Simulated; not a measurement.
Consider the redistribution: `CN[BH][AlH2]` + `C[Se]B(F)F` → `C[Se][BH][AlH2]` + `CNB(F)F`.

Gas-phase electronic energies from the program, PBE0-D4/def2-TZVP geometries. CCSD(T)/CBS is the MP2 limit (def2-TZVPP, def2-QZVPP) plus CCSD(T) − MP2 in def2-TZVPP, frozen cores. DFT in def2-TZVPP. B3LYP here is the variant with VWN-RPA as its local correlation; programs differ in this. For Se outer-core shells are correlated without core-valence functions, which leaves a few kJ/mol of doubt a bond. Scalar relativity is left out up to krypton. One conformer a species, not always the lowest.

```
   level  ΔE (kJ/mol)
  PBE-D4        -19.1
B3LYP-D4        -21.6
```

(1) What does CCSD(T)/CBS give? (Estimate.)

Largest T1 diagnostic among the species: 0.014.

Results:

(1) The calculation gave: -24.1 kJ/mol. The listed levels differ from it by 5.0, 2.5 kJ/mol.

From PBE to PBE0 (25 % exact exchange), in def2-TZVPP and without D4, ΔE moves by −4.7 kJ/mol. In def2-TZVPP, CCSD(T) changes the Hartree–Fock value by +6.3 kJ/mol (the triples alone add +1.2 kJ/mol) and MP2 changes it by +7.0 kJ/mol.

CCSD(T)/CBS has its own doubt, a few kJ/mol and more with outer-core shells, so smaller differences from it don't rank the levels.

Wall-clock times of runs on species here (8 to 11 atoms): PBE-D4/def2-TZVPP single point (4 runs), 1.8 to 3.9 s each; PBE0-D4/def2-TZVP vibrational analysis (3 runs), 1.8 to 3.1 min each. They ran on 2 to 4 threads of Arm Neoverse V1 or Intel Xeon 6975P-C (where recorded). Some hosts were shared, and the program was a development build.
